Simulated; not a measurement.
A geometry relaxed with CAM-B3LYP-D3(BJ)/def2-TZVP, charge 0, multiplicity 1:

```xyz
7

N      1.0393    -0.0524    -0.1736
Si    -0.6615     0.0438     0.0236
H      1.6378     0.7138     0.0844
H      1.5217    -0.9331    -0.1136
H     -1.2771    -1.0452    -0.7649
H     -1.1073     1.3624    -0.4754
H     -1.1529    -0.0894     1.4195
```

Write the SMILES and the bond lengths and angles.

`N[SiH3]`
Bonded distances (Å): N1–Si2 1.715, N1–H3 1.006, N1–H4 1.006, Si2–H5 1.479, Si2–H6 1.479, Si2–H7 1.486. Angles (°): Si2–N1–H3 121.2, Si2–N1–H4 121.2, H3–N1–H4 111.5, N1–Si2–H5 108.1, N1–Si2–H6 108.1, N1–Si2–H7 115.5, H5–Si2–H6 110.6, H5–Si2–H7 107.3, H6–Si2–H7 107.3.
